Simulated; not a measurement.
All-electron atom: Pu XVI in [Xe] 4f14 5d10 6s1.

Method: non-relativistic Kohn-Sham, PBE, spin-polarised, spherical densities, point nucleus; open shells are filled with parallel spins first (spin-orbit coupling, left out, can overturn this in heavy ions); relativity is left out, which matters for an element this heavy; computed with a radial shooting solver on a logarithmic mesh with Libxc functionals.

Energy parts (hartree):
| part | energy |
|---|---|
| total | -26952.5980 |
| kinetic | 26947.8138 |
| electron-nucleus | -63156.2562 |
| Hartree | 9696.6456 |
| exchange-correlation | -440.8012 |

Orbitals (lengths in bohr, moments of r in powers of bohr; r(90%) holds 90 % of the orbital's charge):
\begin{tabular}{lrrr}
orbital & occ. & eigenvalue (hartree) & r(90%) \\ \hline
1s up & 1 & -3870.244 & 0.0286 \\
1s down & 1 & -3870.241 & 0.0286 \\
2s up & 1 & -682.2382 & 0.103 \\
2s down & 1 & -682.2363 & 0.103 \\
2p up & 3 & -660.8569 & 0.0914 \\
2p down & 3 & -660.8549 & 0.0914 \\
3s up & 1 & -180.4205 & 0.243 \\
3s down & 1 & -180.4185 & 0.243 \\
3p up & 3 & -169.9225 & 0.235 \\
3p down & 3 & -169.9204 & 0.235 \\
3d up & 5 & -150.3105 & 0.211 \\
3d down & 5 & -150.3086 & 0.211 \\
4s up & 1 & -53.15830 & 0.505 \\
4s down & 1 & -53.15478 & 0.505 \\
4p up & 3 & -48.27520 & 0.509 \\
4p down & 3 & -48.27159 & 0.509 \\
4d up & 5 & -39.16454 & 0.514 \\
4d down & 5 & -39.16089 & 0.514 \\
4f up & 7 & -26.53006 & 0.513 \\
4f down & 7 & -26.52652 & 0.513 \\
5s up & 1 & -18.79385 & 1.00 \\
5s down & 1 & -18.78263 & 1.00 \\
5p up & 3 & -16.83443 & 1.04 \\
5p down & 3 & -16.82184 & 1.04 \\
5d up & 5 & -13.35252 & 1.14 \\
5d down & 5 & -13.33565 & 1.14 \\
6s up & 1 & -9.05760 & 1.83 \\
6s down & 0 & -8.99804 & 1.83 \\
\end{tabular}

The highest occupied level is 6s up at -246.47 eV. Summed over all electrons, <r^2> = 18.76 bohr^2, which gives a Langevin (diamagnetic) susceptibility term of -14.9 x 10^-6 cm^3/mol. Spin moment in Bohr magnetons: 1. For comparison, the ionisation energy in NIST's Atomic Spectra Database is 278 eV (theoretical). In exact Kohn-Sham theory the highest level is minus the ionisation energy; the functional's error, spin-orbit coupling or QED terms that a run lacks, the filling of open shells and the uncertainty of a tabulated value can all part the two. The electron density at the nucleus is 6e+05 e/bohr^3. The density falls to 0.001 e/bohr^3 at r = 2.28 bohr. The spin density at the nucleus is 158.9 e/bohr^3 (1s 0.3, 2s 0.1, 3s 0.1, 4s -0.1, 5s -0.4, 6s 158.9).

The run behind this took 0.24 s of wall time on one thread (processor not recorded).
